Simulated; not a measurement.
Results of a calculation; reference values are marked as such.
Valence configurations of Cn (all share [Rn]). Code: a radial shooting solver on a logarithmic mesh with Libxc functionals. Model: scalar-relativistic Kohn-Sham, PBE, spin-unpolarised, spherical densities, point nucleus. Energies are relative to 5f14 6d10 7s2; eigenvalues in eV.

valence	E (eV)	e(5f)	e(6d)	e(7p)	e(7s)
5f14 6d10 7s2	0.000	-72.361	-8.016	-	-9.443
5f13.5 6d10 7s2 7p0.5	37.008	-77.981	-10.414	-1.576	-10.984
5f14 6d10 7s1 7p1	9.053	-75.146	-10.593	-2.040	-11.561
5f14 6d9 7s2 7p1	8.345	-77.000	-11.681	-2.160	-12.141
5f13 6d10 7s1 7p2	87.119	-85.973	-14.885	-3.062	-14.061
5f14 6d10 7p2	18.955	-77.486	-12.685	-2.934	-
5f14 6d8 7s2 7p2	18.987	-81.355	-14.931	-3.188	-14.379
5f14 6d10 7s1.5 7p0.5	4.406	-73.844	-9.402	-1.529	-10.597
5f13 6d10 7s2 7p1	76.498	-83.554	-12.718	-2.151	-12.379
5f14 6d9 7s1 7p2	18.704	-79.375	-13.784	-3.056	-13.780

A standard periodic table (an extrapolation for this element) lists [Rn] 5f14 6d10 7s2 as the ground configuration; this level of theory agrees among the configurations tried. The energies are those of spherical spin-averaged densities, not of single terms.

Time and hardware: 10 timed runs behind this took 0.17 to 0.19 s of wall time each (median 0.18 s), on one thread (processor not recorded).
